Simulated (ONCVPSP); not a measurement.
# Logarithmic derivatives: tin (Sn), ONCV

| Property | Result |
| --- | --- |
| Element | Sn (Z = 50) |
| Generator | ONCVPSP 4.0.1 |
| Type | optimised norm-conserving Vanderbilt (ONCV) |
| Functional | LDA (Perdew-Wang 92) |
| Relativity | non-relativistic |
| Frozen core | [Kr] 4d10 |
| Valence charge | 4 |
| Reference configuration | 5s1 5p3 |
| Partial waves | 5s: rc 2.00 bohr, ncon 3, nbas 8, qcut 3.3 1/bohr, 2 projectors, debl 2.2 Ha; 5p: rc 2.50 bohr, ncon 4, nbas 7, qcut 3.1 1/bohr, 1 projector |
| Local potential | polynomial inside 1.85 bohr (lpopt 5, dvloc0 4 Ha) |
| Core correction | polynomial model core, fcfact 0.2 |

The phase is arctan(r·R′/R) of the radial function R(r), unwrapped; energies in Ha, scanned from -2 to 5 Ha. A pole is an energy at which the radial function vanishes at the test radius. The pseudo phase is shifted by a multiple of π to meet the all-electron one at the reference energy, and phase errors are pseudo minus all-electron; the curves can meet again beyond the range given. Levels narrower than the energy grid can be missing from the lists of poles.

```tsv
channel	radius (bohr)	reference energy (Ha)	poles, all-electron	poles, pseudo	unbroken range about the reference energy with phases within 0.05 rad	phase error 1 Ha above the reference energy (rad)
s	2.03	-0.40	1.86	1.86, 4.40	below 3.5	-0.000
p	2.53	-0.16	1.02	0.90, 3.60	below 1.2	-0.023
```

Note: no bound ghost flagged; GHOST(+) flagged for s at 122.3 eV.

Phases in the s channel:

```tsv
E (Ha)	all-electron	pseudo
-1.98	1.097	1.091
-1.62	0.966	0.961
-1.26	0.723	0.719
-0.90	0.224	0.222
-0.54	-0.504	-0.504
-0.18	-0.990	-0.990
0.18	-1.228	-1.228
0.54	-1.358	-1.359
0.90	-1.441	-1.441
1.26	-1.499	-1.499
1.62	-1.545	-1.545
1.98	-1.583	-1.583
2.34	-1.619	-1.620
2.70	-1.655	-1.658
3.06	-1.695	-1.704
3.42	-1.743	-1.775
3.78	-1.807	-1.975
4.14	-1.906	-4.317
4.50	-2.089	-4.764
4.86	-2.518	-4.900
```

Run time: the ONCVPSP run behind this took 2.6 s of wall time on one thread (processor not recorded).
